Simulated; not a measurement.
Species: Lr3+. Configuration: [Rn] 5f14. All-electron calculation, non-relativistic Kohn-Sham, PBE, spin-polarised, spherical densities, point nucleus; relativity is left out, which matters for an element this heavy. Program: a radial shooting solver on a logarithmic mesh with Libxc functionals.

Unscreened Slater integrals over Kohn-Sham orbitals (cm^-1). They are taken over the spin-up orbitals.

integral    value
F0(5f,5f)  216910
F2(5f,5f)  108710
F4(5f,5f)   71514
F6(5f,5f)   52741
F0(5f,6p)  146830
F2(5f,6p)   56094
G2(5f,6p)   27680
G4(5f,6p)   21613
F0(5f,6s)  159600
G3(5f,6s)   31229
F0(5f,5d)  242470
F2(5f,5d)  120690
F4(5f,5d)   79681
G1(5f,5d)  148440
G3(5f,5d)   92639
G5(5f,5d)   66444
F0(6p,6p)  123930
F2(6p,6p)   68171
F0(6p,6s)  130260
G1(6p,6s)   90161
F0(6p,5d)  152950
F2(6p,5d)   45763
G1(6p,5d)   10944
G3(6p,5d)   11002
F0(6s,6s)  137980
F0(6s,5d)  167610
G2(6s,5d)   15650
F0(5d,5d)  278790
F2(5d,5d)  147570
F4(5d,5d)  100890

The calculation behind this took 0.49 s (wall time) on one thread (processor not recorded).
